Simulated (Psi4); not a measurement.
Here is a job for Psi4.
```
memory 2 GB

molecule {
1 1
C    -0.58595132    0.05091825   -0.00330307
F     0.63592722   -0.05526108    0.00358479
H    -1.18862385   -0.87973611   -0.00226358
H    -1.01901322    1.07157633   -0.01018111
}

set {
  basis def2-tzvp
}

energy('pbe0-dh')
print_variables()
```

Q: Estimate the total energy that PBE0-DH/def2-TZVP (Psi4 1.11) returns for this input.

A: -138.6568 Eh

Q: Give the number of basis functions at the level PBE0-DH/def2-TZVP.

A: 74

Q: Predict the nuclear repulsion energy from PBE0-DH/def2-TZVP.

A: 34.0532 Eh
